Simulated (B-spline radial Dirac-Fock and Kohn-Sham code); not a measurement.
**Magnetic form factor of the 3d shell of Fm⁸¹⁺**

System: Fm⁸¹⁺, [Ar] 3d1.

Input of the calculation (task.json; shells as n, l, electrons):

```json
{"items": [{
  "Z": 100,
  "q": 81,
  "cfg": [[1, 0, 2], [2, 0, 2], [2, 1, 6], [3, 0, 2], [3, 1, 6], [3, 2, 1]],
  "A": 257,
  "rrms": 5.8852,
  "do": ["scatter"],
  "s": [0.0, 0.07, 0.08, 0.1, 0.13, 0.16, 0.21, 0.26, 0.32, 0.41, 0.51, 0.64, 0.8, 1.01, 1.26, 1.58, 1.98, 2.49, 3.12, 3.91, 4.9, 6.14, 7.7],
  "pz": [0, 0.1, 0.15, 0.21, 0.31, 0.46, 0.67, 0.97, 1.4, 2.1, 3.0, 4.4, 6.5, 9.5, 14.0, 20.0, 30.0, 43.0, 63.0, 93.0, 140.0],
  "hv_scatter": [1000, 2000, 5000, 8047.8, 30000, 50000, 200000, 1000000]
}]}
```

Run with: `python xray_run.py task.json out`

Method: configuration-average Dirac-Fock orbitals. Computed with a radial atomic solver. ⟨j_K⟩ is the integral of the 3d radial density with the spherical Bessel function j_K(4πsr), s = sin θ/λ.

```
s (Å⁻¹)    ⟨j0⟩    ⟨j2⟩    ⟨j4⟩
      0  1.0000  0.0000  0.0000
   0.07  0.9995  0.0002  0.0000
   0.08  0.9993  0.0003  0.0000
    0.1  0.9989  0.0004  0.0000
   0.13  0.9981  0.0008  0.0000
   0.16  0.9971  0.0011  0.0000
   0.21  0.9951  0.0020  0.0000
   0.26  0.9925  0.0030  0.0000
   0.32  0.9886  0.0045  0.0000
   0.41  0.9814  0.0074  0.0000
   0.51  0.9713  0.0114  0.0001
   0.64  0.9552  0.0177  0.0001
    0.8  0.9309  0.0272  0.0003
   1.01  0.8921  0.0421  0.0008
   1.26  0.8372  0.0627  0.0018
   1.58  0.7561  0.0918  0.0041
```

Radial moments of the shell: ⟨r²⟩ = 0.01518, ⟨r⁴⟩ = 0.0003832, ⟨r⁶⟩ = 1.449e-05 in powers of bohr.
